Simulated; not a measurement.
Results of a calculation; reference values are marked as such.
Mc, configuration [Rn] 5f14 6d10 7p3 7d2 (a chosen configuration; the ground configuration is not known).

Level of theory: scalar-relativistic Kohn-Sham, r2SCAN, spin-polarised, spherical densities, finite nucleus; open shells are filled with parallel spins first (spin-orbit coupling, left out, can overturn this in heavy ions); meta-GGA in the generalised Kohn-Sham scheme; Fermi nuclear charge, rms radius 6.1 fm (estimated from 0.836 A^(1/3) + 0.57 fm) (a radial shooting solver on a logarithmic mesh with Libxc functionals).

Energy parts (eV):
| part | energy |
|---|---|
| total | -1372313.68 |
| kinetic | 1862502.60 |
| electron-nucleus | -3697242.55 |
| Hartree | 481941.45 |
| exchange-correlation | -19515.17 |

Orbitals (lengths in bohr, moments of r in powers of bohr; <r^-3> diverges for s and p1/2):
\begin{tabular}{lrrr}
orbital & occ. & eigenvalue (eV) & <r^-3> \\ \hline
1s up & 1 & -207067.2 & - \\
1s down & 1 & -207067.1 & - \\
2s up & 1 & -42795.57 & - \\
2s down & 1 & -42795.55 & - \\
2p up & 3 & -31490.58 & 132500 \\
2p down & 3 & -31490.55 & 132500 \\
3s up & 1 & -11580.41 & - \\
3s down & 1 & -11580.39 & - \\
3p up & 3 & -8571.036 & 35360 \\
3p down & 3 & -8571.016 & 35350 \\
3d up & 5 & -6843.711 & 2962 \\
3d down & 5 & -6843.689 & 2962 \\
4s up & 1 & -3375.997 & - \\
4s down & 1 & -3375.956 & - \\
4p up & 3 & -2402.272 & 10410 \\
4p down & 3 & -2402.236 & 10410 \\
4d up & 5 & -1743.328 & 826.1 \\
4d down & 5 & -1743.287 & 826.1 \\
4f up & 7 & -1146.522 & 193.3 \\
4f down & 7 & -1146.482 & 193.3 \\
5s up & 1 & -912.6514 & - \\
5s down & 1 & -912.5449 & - \\
5p up & 3 & -588.7483 & 3000 \\
5p down & 3 & -588.6670 & 2999 \\
5d up & 5 & -345.5986 & 213.8 \\
5d down & 5 & -345.5067 & 213.9 \\
5f up & 7 & -124.0915 & 38.19 \\
5f down & 7 & -123.9602 & 38.21 \\
6s up & 1 & -189.2399 & - \\
6s down & 1 & -188.9952 & - \\
6p up & 3 & -98.1854 & 646.7 \\
6p down & 3 & -98.0503 & 645.2 \\
6d up & 5 & -32.2148 & 30.77 \\
6d down & 5 & -31.6955 & 31.71 \\
7s up & 0 & -27.7673 & - \\
7s down & 0 & -25.6100 & - \\
7p up & 3 & -11.1726 & 76.34 \\
7p down & 0 & -7.4006 & 82.23 \\
7d up & 2 & -1.2737 & 1.607 \\
\end{tabular}

The highest occupied level is 7d up at -1.274 eV. The configuration is held as typed, so some empty levels lie below it. Spin moment in Bohr magnetons: 5. The density falls to 0.001 e/bohr^3 at r = 5.58 bohr. Summed over all electrons, <r^2> = 147.9 bohr^2, which gives a Langevin (diamagnetic) susceptibility term of -117 x 10^-6 cm^3/mol. The spin density at the nucleus is 20.075 e/bohr^3 (1s -8.354, 2s 6.199, 3s 6.023, 4s 3.732, 5s 5.257, 6s 7.218).

The calculation behind this needed 0.37 s (wall time) on one thread (processor not recorded).
